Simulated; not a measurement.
Results of a calculation; reference values are marked as such.
Cr3+, configuration [Ne] 3s2 3p5.5 3d3.5 (fractional occupations, a model configuration). Code: a radial shooting solver on a logarithmic mesh with Libxc functionals. Model: scalar-relativistic Kohn-Sham, exchange-only PBE, spin-polarised, spherical densities, point nucleus; open shells are filled with parallel spins first.

Normalised radial functions P(r) = r R(r), r in bohr:

r          2p up    3p up  3d down
0.002097  0.0021   0.0008   0.0000
0.002365  0.0026   0.0010   0.0000
0.002666  0.0033   0.0012   0.0000
0.003006  0.0042   0.0016   0.0000
0.003389  0.0052   0.0019   0.0000
0.003852  0.0066   0.0025   0.0000
0.004343  0.0083   0.0031   0.0000
0.004897  0.0104   0.0039   0.0000
0.005521  0.0130   0.0049   0.0000
0.006225  0.0163   0.0061   0.0000
0.007019  0.0204   0.0076   0.0000
0.007914  0.0256   0.0096   0.0001
0.008923  0.0319   0.0119   0.0001
0.01006   0.0399   0.0149   0.0001
0.01143   0.0504   0.0189   0.0002
0.01289   0.0628   0.0235   0.0002
0.01454   0.0779   0.0291   0.0003
0.01639   0.0966   0.0361   0.0004
0.01848   0.1194   0.0446   0.0006
0.02083   0.1472   0.0550   0.0009
0.02349   0.1809   0.0675   0.0012
0.02649   0.2215   0.0826   0.0017
0.02986   0.2701   0.1007   0.0024
0.03394   0.3320   0.1236   0.0034
0.03827   0.4007   0.1489   0.0047
0.04315   0.4807   0.1783   0.0065
0.04865   0.5728   0.2120   0.0089
0.05485   0.6775   0.2500   0.0122
0.06185   0.7948   0.2920   0.0166
0.06973   0.9237   0.3376   0.0224
0.07862   1.0626   0.3856   0.0302
0.08864   1.2083   0.4344   0.0403
0.1007    1.3666   0.4848   0.0545
0.1136    1.5114   0.5270   0.0717
0.1281    1.6454   0.5605   0.0934
0.1444    1.7603   0.5806   0.1206
0.1628    1.8471   0.5820   0.1541
0.1836    1.8968   0.5596   0.1945
0.207     1.9022   0.5084   0.2426
0.2334    1.8581   0.4248   0.2986
0.2631    1.7632   0.3068   0.3622
0.2991    1.6093   0.1442   0.4376
0.3372    1.4239  -0.0381   0.5136
0.3802    1.2111  -0.2408   0.5924
0.4286    0.9862  -0.4523   0.6706
0.4833    0.7655  -0.6579   0.7446
0.5449    0.5636  -0.8416   0.8102
0.6144    0.3914  -0.9877   0.8635
0.6927    0.2545  -1.0825   0.8996
0.781     0.1539  -1.1182   0.9148
0.8877    0.0822  -1.0900   0.9060
1.001     0.0416  -1.0082   0.8745
1.128     0.0191  -0.8855   0.8226
1.272     0.0078  -0.7378   0.7540
1.435     0.0028  -0.5819   0.6728
1.617     0.0009  -0.4330   0.5837
1.824     0.0002  -0.3026   0.4908
2.056     0.0001  -0.1974   0.3978
2.318     0.0000  -0.1195   0.3085
2.635     0.0000  -0.0637   0.2222
2.971     0.0000  -0.0320   0.1536
3.35      0.0000  -0.0144   0.0993
3.777     0.0000  -0.0057   0.0595
4.258     0.0000  -0.0020   0.0328

2p up: eigenvalue -601.25 eV, 0 radial nodes, <r> = 0.260 bohr, 90 % of the charge inside 0.427 bohr. 3p up: eigenvalue -84.989 eV, 1 radial node at r = 0.329 bohr, <r> = 0.935 bohr, 90 % of the charge inside 1.43 bohr. 3d down (empty): eigenvalue -35.398 eV, 0 radial nodes, <r> = 1.14 bohr, 90 % of the charge inside 1.93 bohr.

The calculation behind this took 0.11 s on one thread of Arm Neoverse V2. The host was shared with other jobs.
